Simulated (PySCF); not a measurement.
C2H4NO, SMILES CC([NH])=O (connectivity only; charge and spin as stated), charge -1, multiplicity 1. Atoms are numbered in the order given.

```xyz
8

C     -0.2030     1.3540     0.0000
C      0.0335    -0.1614     0.0000
N     -1.0636    -0.8874     0.0000
O      1.2423    -0.5343     0.0000
H      0.2790     1.7996    -0.8852
H     -1.2746     1.5970     0.0000
H      0.2790     1.7996     0.8852
H     -0.7596    -1.8653     0.0000
```
Charge -1, spin multiplicity 1.

Geometry: PBE0-D3(BJ)/def2-SVPD. The spin state was assumed, not searched. The isomer is the one that the SMILES or the coordinates give; other isomers of the formula were not compared. Other conformers were not sampled.

Method: PBE/def2-TZVPD (PySCF).

Mulliken values depend strongly on the basis, most of all with diffuse functions as here. ESP charges are fitted to the potential on shells at 1.4 to 2.0 van der Waals radii. Atomic charges (e):

```
atom  Mulliken  ESP fit    IAO  meta-Löwdin
----  --------  -------  -----  -----------
C1       -0.49    -0.73  -0.48        -0.40
C2        0.30     1.10   0.35         0.32
N3       -0.72    -1.13  -0.74        -0.66
O4       -0.72    -0.90  -0.70        -0.68
H5        0.14     0.13   0.12         0.09
H6        0.17     0.13   0.13         0.09
H7        0.14     0.13   0.12         0.09
H8        0.20     0.28   0.20         0.15
```
